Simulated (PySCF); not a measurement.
# Static response to an electric field

Ga(OCMe2)H3, C₃H₉GaO.
Cartesian coordinates in Å at the PBE0-D3(BJ)/def2-SVP level; atoms count from 1:
```xyz
14
C3H9GaO angstrom
Ga    -0.518   -1.067   -2.182
O     -0.473   -0.931   -0.072
C     -0.018   -0.020    0.612
C     -0.073   -0.119    2.100
C      0.593    1.189   -0.015
H      0.944   -0.031    2.514
H     -0.649    0.730    2.503
H     -0.528   -1.067    2.408
H     -0.140    1.639   -0.704
H      1.436    0.866   -0.647
H      0.932    1.929    0.720
H      1.048   -0.957   -2.418
H     -1.350    0.258   -2.454
H     -1.223   -2.465   -2.321
```

Level: PBE0/def2-SVPD (PySCF), static field, nuclei fixed, core orbitals frozen in the response. The polarisability tensor in these axes (au):

```
x   68.43  5.38  3.38
y    5.38 76.52  6.97
z    3.38  6.97 85.69
```

Q: What are the eigenvalues, a third of the trace, and Δα (Δα² = ½Σ(αi − αj)² over the three pairs)?

A: Principal values 65.74, 74.05 and 90.84 au; mean 76.88 au = 11.39 Å³ = 12.68 × 10⁻⁴⁰ C²·m²/J; Δα = 22.15 au (29 % of the mean).

Q: What is the dipole moment, and where does it point?

A: (1.45, 2.98, 4.97) D, 5.98 D in size, pointing from the negative to the positive side. Measured along this direction, the outermost atoms are H14 at the negative end and H6 and H7 at the positive end.

Q: Directions of the eigenvectors, and the extent of the frame along each?

A: Largest value along (0.24, 0.50, 0.83), where the nuclei span 5.77 Å; middle along (0.38, 0.74, -0.55), 3.88 Å; least along (0.89, -0.45, 0.01), 2.69 Å. The response follows the extents in order.

Q: Traceless (Buckingham) quadrupole moment about the centre of nuclear charge: eigenvalues?

A: -4.69, -3.06, 7.75 D·Å. The values depend on the origin, since the dipole doesn't vanish. The electronic extent ⟨r²⟩ about the same centre is 949 bohr², a root-mean-square distance of 2.01 Å for the 66 electrons.

Q: Sum over states: ᾱ = Σ f/ω², ω in Eh. What share falls to these 15 lowest TDDFT singlets (eV, f)? 4.48, 0.0007; 4.69, 0.0499; 5.09, 0.0005; 6.49, 0.0200; 6.49, 0.0181; 6.92, 0.0486; 6.92, 0.0424; 7.54, 0.0666; 7.58, 0.0735; 7.86, 0.0603; 7.86, 0.0106; 7.87, 0.0019; 8.04, 0.0088; 8.07, 0.0013; 8.24, 0.0860.

A: They add up to 7.54 au, 9.8 % of the 76.88 au; the largest single term is 1.68 au, from the state at 4.69 eV. Terms in order: 0.03, 1.68, 0.01, 0.35, 0.32, 0.75, 0.65, 0.87, 0.95, 0.72, 0.13, 0.02, 0.10, 0.01, 0.94 au. Higher excitations give the rest. The strengths listed sum to 0.489.

The structure is a single PBE0-D3(BJ)/def2-SVP conformer in the gas phase; no vibrational or solvent corrections. The calculation is non-relativistic, for gallium too.

These values come from a run that also computed excited states. On one thread of an Intel Xeon at 2.50 GHz, no GPU, shared host with 64 logical CPUs at a one-minute load of 51, this took 2.1 min wall, 1.8 min CPU (with the writing of density and orbital grids) and 0.88 GiB of memory at its peak.
